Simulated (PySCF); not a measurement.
Match the calculated data to a structure.

All candidates are C7H12O4.

| technique | computed result |
| --- | --- |
| 1H NMR | chemical shifts (computed TMS as zero) by class: 5.13 (1 H), 4.60 (2 H), 1.38 (6 H), 1.31 (3 H) ppm [GIAO PBE0/pcSseg-1] |
| NMR, other nuclei | isotropic shieldings of nuclei other than C and H, by class: -89 (1 O), -84 (1 O), 94 (1 O), 118 (1 O) ppm [GIAO PBE0/pcSseg-1] |
| Dipole | 1.87 D [PBE0/pcSseg-1] |
| Rotational structure | rotational constants A, B, C: 2.414, 0.513, 0.485 GHz [GFN2-xTB] |
| 13C NMR | chemical shifts (computed TMS as zero) by class: 167.3 (1 C), 166.3 (1 C), 72.0 (1 C), 63.6 (1 C), 23.2 (2 C), 16.6 (1 C) ppm [GIAO PBE0/pcSseg-1] |

Electronic properties: PySCF, gas phase, density fitting. Levels stand in brackets. One conformer (not necessarily the lowest) at the GFN2-xTB geometry, without solvent, vibrations or thermal averaging. NMR classes are plain means over equivalent atoms (diastereotopic ones count apart unless rotation or inversion swaps them), as if these changed places fast.

Question: Which candidate is it?
A. `COC(=O)C(=O)OC(C)(C)C`
B. `CCOC(=O)C(=O)OC(C)C`
C. `CCCCOC(=O)C(=O)OC`
D. `CCOC(=O)[C@H](C)OC(C)=O`
E. `CC(C)OC(=O)[C@H](C)OC=O`

Answer: B. It is `CCOC(=O)C(=O)OC(C)C`. Numbering: `[CH3:1][CH2:2][O:3][C:4](=[O:5])[C:6](=[O:7])[O:8][CH:9]([CH3:10])[CH3:11]`. Its formula, C7H12O4, gives 2 degrees of unsaturation: 0 rings and 2 π bonds in the structure found. 7 carbons fall into 6 classes; from least to most shielded: ester carbonyl carbon [C4] (167.3 ppm), ester carbonyl carbon [C6] (166.3 ppm), sp3 carbon bound to oxygen [C9] (72.0 ppm), sp3 carbon bound to oxygen [C2] (63.6 ppm), methyl carbon [C10/C11] (23.2 ppm, 2 C), methyl carbon [C1] (16.6 ppm). Hydrogen classes from least to most shielded: 1 H on an sp3 carbon bound to oxygen, C9 (5.13 ppm), 2 H on an sp3 carbon bound to oxygen, C2 (4.60 ppm, a mean of values up to 1.1 ppm apart in this geometry), 6 H on 2 methyl carbons, C10/C11 (1.38 ppm, a mean of values up to 1.0 ppm apart in this geometry), 3 H on a methyl carbon, C1 (1.31 ppm, a mean of values up to 0.7 ppm apart in this geometry). The other shieldings belong to: -89 ppm, ester carbonyl oxygen [O7]; -84 ppm, ester carbonyl oxygen [O5]; 94 ppm, ester single-bonded oxygen [O8]; 118 ppm, ester single-bonded oxygen [O3]. The optimised geometry has point group C1 and is an asymmetric top.

The others, at the same levels:
- `CCOC(=O)[C@H](C)OC(C)=O` fails: it has 7 carbon classes against 6; its computed 13C shifts are 179.7 (1 C), 177.2 (1 C), 74.8 (1 C), 63.9 (1 C), 22.9 (1 C), 18.8 (1 C), 16.5 (1 C) ppm, 1H shifts are 4.97 (1 H), 4.61 (1 H), 3.94 (1 H), 2.14 (3 H), 1.48 (3 H), 1.25 (3 H) ppm and rotational constant A is 2.001 GHz (against 2.414 GHz).
- `CCCCOC(=O)C(=O)OC` fails: it has 7 carbon classes against 6; its computed 13C shifts are 165.4 (1 C), 164.0 (1 C), 67.0 (1 C), 55.0 (1 C), 37.4 (1 C), 24.5 (1 C), 16.7 (1 C) ppm, 1H shifts are 4.75 (2 H), 4.03 (3 H), 1.54 (2 H), 1.28 (2 H), 1.03 (3 H) ppm and rotational constant A is 2.023 GHz (against 2.414 GHz).
- `COC(=O)C(=O)OC(C)(C)C` fails: it has 5 carbon classes against 6; its computed 13C shifts are 165.4 (1 C), 162.2 (1 C), 83.4 (1 C), 54.9 (1 C), 28.5 (3 C) ppm, 1H shifts are 3.99 (3 H), 1.62 (9 H) ppm and smallest rotational constant is 0.534 GHz (against 0.485 GHz).
- `CC(C)OC(=O)[C@H](C)OC=O` fails: it has 7 carbon classes against 6; its computed 13C shifts are 177.9 (1 C), 165.9 (1 C), 74.7 (1 C), 71.1 (1 C), 23.7 (1 C), 23.2 (1 C), 18.8 (1 C) ppm, 1H shifts are 8.07 (1 H), 5.17 (1 H), 4.75 (1 H), 1.55 (3 H), 1.37 (3 H), 1.26 (3 H) ppm and rotational constant A is 1.821 GHz (against 2.414 GHz).

Each candidate is one conformer, not necessarily the lowest. Dipoles, sizes and rotational constants follow the conformer. The torsions of the flexible species, by atom-mapped SMILES:
- `[CH3:1][O:2][C:3](=[O:4])[C:5](=[O:6])[O:7][C:8]([CH3:9])([CH3:10])[CH3:11]`: C1–O2–C3–O4 0°, O2–C3–C5–O6 0°, C3–C5–O7–C8 180°, C5–O7–C8–C9 180°

The conformers of `CCOC(=O)C(=O)OC(C)C`, `CCOC(=O)[C@H](C)OC(C)=O`, `CCCCOC(=O)C(=O)OC` and `CC(C)OC(=O)[C@H](C)OC=O` aren't listed.

Time and hardware: 5 timed runs behind this (PBE0/pcSseg-1 NMR shielding; inputs of 23 atoms) took 47 s to 2.7 min of wall time each (median 80 s), on one thread of Arm Neoverse V1 or Arm Neoverse V2 (where recorded). Some hosts were shared, so the times are rough.
